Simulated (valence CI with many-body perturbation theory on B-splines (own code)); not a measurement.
## Which ion has this spectrum?

A relativistic CI+MBPT calculation for an atom or ion with 5 electrons gives these levels (eV):

```
  J  Parity      E     g
1/2     odd      0  0.57
1/2    even    447  1.94
3/2     odd   5319  1.27
3/2    even   5635  1.58
5/2    even   5677  1.26
3/2    even   5793  0.95
1/2    even   5794  1.28
3/2     odd   6247  1.27
5/2    even  10974  1.39
1/2    even  11136  1.89
3/2    even  11137  1.14
3/2     odd  11489  1.41
5/2     odd  11508  1.13
1/2     odd  11598  0.57
```

The energies are calculated, and their last digits are not significant.

Problem. Which is it?
A. Fm95+
B. Am90+
C. Bk92+
D. Cm91+

Solution. C. Bk92+, ground level (2s^2 2p1/2) J=1/2.

Timing: the calculation behind this needed 1.8 min on one thread of Intel Xeon Platinum 8259CL (Skylake/Cascade Lake). The host was shared with other jobs.
